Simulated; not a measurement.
All-electron atom: U LXX in [Ar] 3d5.

All-electron calculation, Dirac Kohn-Sham, PBE, spin-unpolarised, spherical densities, finite nucleus; open shells fill j = l - 1/2 first; Fermi nuclear charge, rms radius 5.8571 fm. Program: a radial shooting solver on a logarithmic mesh with Libxc functionals.

Energy parts (eV):
total: -625713.05
kinetic: 790535.31
electron-nucleus: -1484186.26
Hartree: 75593.28
exchange-correlation: -7655.37

Orbitals (lengths in bohr, moments of r in powers of bohr; r(90%) holds 90 % of the orbital's charge):
| orbital | occ. | eigenvalue (eV) | r(90%) | <r> |
|---|---|---|---|---|
| 1s1/2 | 2 | -120885.4 | 0.0253 | 0.01366 |
| 2s1/2 | 2 | -26708.53 | 0.0890 | 0.05628 |
| 2p1/2 | 2 | -25999.55 | 0.0770 | 0.04554 |
| 2p3/2 | 4 | -22134.31 | 0.0903 | 0.05560 |
| 3s1/2 | 2 | -10082.32 | 0.208 | 0.1416 |
| 3p1/2 | 2 | -9788.036 | 0.199 | 0.1323 |
| 3p3/2 | 4 | -8807.686 | 0.221 | 0.1483 |
| 3d3/2 | 4 | -8384.222 | 0.195 | 0.1268 |
| 3d5/2 | 1 | -8176.428 | 0.201 | 0.1316 |

The highest occupied level is 3d5/2 at -8176.4 eV. For comparison, the ionisation energy in NIST's Atomic Spectra Database is 8260 eV (theoretical). In exact Kohn-Sham theory the highest level is minus the ionisation energy; the functional's error, spin-orbit coupling or QED terms that a run lacks, the filling of open shells and the uncertainty of a tabulated value can all part the two.

Beside tabulated values, note that spin-unpolarised runs miss the spin-polarisation part of the exchange energy of open shells.

Time and hardware: the run behind this took 0.07 s of wall time on one thread (processor not recorded).
